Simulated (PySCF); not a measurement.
# CH3F3Ge

CH3F3Ge is a small molecule, neutral, singlet. The structure, one conformer, was relaxed in the gas phase by PBE0-D3(BJ)/def2-SVP. No frequency run checks that it is a minimum.

SMILES: [CH3][Ge]([F])([F])[F]

```xyz
8

Ge    0.840    0.051   -0.009
F     1.579   -1.049   -1.102
F     1.442    1.599   -0.451
F     1.535   -0.285    1.526
C    -1.065   -0.067   -0.001
H    -1.475    0.679    0.694
H    -1.451    0.118   -1.012
H    -1.358   -1.074    0.327
```
Atoms count from 1 in this order.

Shieldings: GIAO PBE0/pcSseg-2. Shifts are against computed references at the same level: C TMS (σ 184.1 ppm), H TMS (σ 31.24 ppm). Core levels by delta-SCF with SCAN, pcX-2 on the ionised atom and pcseg-1 elsewhere, spin-free X2C; from the vacuum level, for chosen atoms.

(1) Give the shieldings and core levels atom by atom.

(2) By CAM-B3LYP/def2-SVPD (TDDFT singlets, Tamm-Dancoff triplets, ionisation by delta-SCF), where does absorption start, and what does vertical ionisation take?

Results:

(1) 
| atoms | bonded to | σ (ppm) | δ (ppm) | core level (eV) |
| --- | --- | --- | --- | --- |
| Ge1 | 1 C + 3 F | 1357.2 | - | - |
| F2 F3 F4 | 1 Ge | 328.6 | - | 1s 692.30 |
| C5 | 1 Ge + 3 H | 188.8 | -4.7 | 1s 292.08 |
| H6 H7 H8 | 1 C | 30.35 | 0.89 | - |

Values are those of this one static structure, with the three H of a rotating XH3 group averaged; atoms that internal rotation interchanges would show their mean in an NMR spectrum.

(2) The lowest singlet lies at 9.07 eV (f 0.325), the lowest triplet at 8.07 eV; vertical ionisation takes 13.27 eV.

Shieldings and excitations lack spin-orbit coupling, which matters at and next to atoms heavier than Zn.

Time and hardware: 3 timed runs behind this (inputs of 8 atoms) took 7.9 to 48 s of wall time each, on one thread of Arm Neoverse V1. For example: PBE0/pcSseg-2 NMR shielding, 27 s; TDDFT CAM-B3LYP/def2-SVPD, 48 s. Each time covers all that its run computed. The hosts were shared, so the times are rough.
